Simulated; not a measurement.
The numbers below are computed, except where a source is named.
All-electron atom: I IV in [Kr] 4d8 5s2 5p4 (not the ground configuration).

Level of theory: Dirac Kohn-Sham, XLYP, spin-unpolarised, spherical densities, finite nucleus; open shells fill j = l - 1/2 first; Fermi nuclear charge, rms radius 4.75 fm (a radial shooting solver on a logarithmic mesh with Libxc functionals).

Energy parts (eV):
total: -193582.991
kinetic: 205211.854
electron-nucleus: -468055.038
Hartree: 74181.658
exchange-correlation: -4921.464

Orbitals (lengths in bohr, moments of r in powers of bohr; <r^-3> diverges for s and p1/2; r(90%) holds 90 % of the orbital's charge):
orbital  occ.  eigenvalue (eV)   <1/r>  r(90%)      <r^4>  <r^-3>
1s1/2       2        -33018.66   56.84  0.0490  2.642e-06       -
2s1/2       2        -5145.506   13.27   0.181  0.0004490       -
2p1/2       2        -4831.489   13.25   0.162  0.0002867       -
2p3/2       4        -4532.603   12.22   0.169  0.0003440    5232
3s1/2       2        -1079.965   4.732   0.461    0.01930       -
3p1/2       2        -950.1605   4.643   0.457    0.01840       -
3p3/2       4        -893.8560   4.389   0.473    0.02117    1007
3d3/2       4        -665.1852   4.244   0.450    0.01721   161.3
3d5/2       6        -653.3333   4.179   0.455    0.01799   149.1
4s1/2       2        -228.9328   1.924    1.05     0.5348       -
4p1/2       2        -183.1439   1.820    1.11     0.6542       -
4p3/2       4        -171.7684   1.739    1.15     0.7495   204.2
4d3/2       4         -97.4540   1.511    1.32      1.320   25.94
4d5/2       4         -95.5829   1.491    1.34      1.380   23.82
5s1/2       2         -51.4977  0.7609    2.49      16.61       -
5p1/2       2         -39.2803  0.6739    2.81      26.84       -
5p3/2       2         -37.5423  0.6480    2.91      30.63   31.19
5d3/2       0         -21.1515  0.4730    3.99      105.8   2.679
5d5/2       0         -20.9597  0.4684    4.02      109.4   2.469
4f5/2       0         -19.3656  0.8590    2.75      25.44   1.725
4f7/2       0         -19.2572  0.8530    2.77      26.09   1.687
6s1/2       0         -18.8855  0.3451    5.23      331.3       -
6p1/2       0         -15.3305  0.3099    5.89      532.0       -

The highest occupied level is 5p3/2 at -37.542 eV. The electron density at the nucleus is 2.493e+05 e/bohr^3. Summed over all electrons, <r^2> = 38.98 bohr^2, which gives a Langevin (diamagnetic) susceptibility term of -30.9 x 10^-6 cm^3/mol.

Timing: the run behind this took 0.12 s on one thread (processor not recorded).
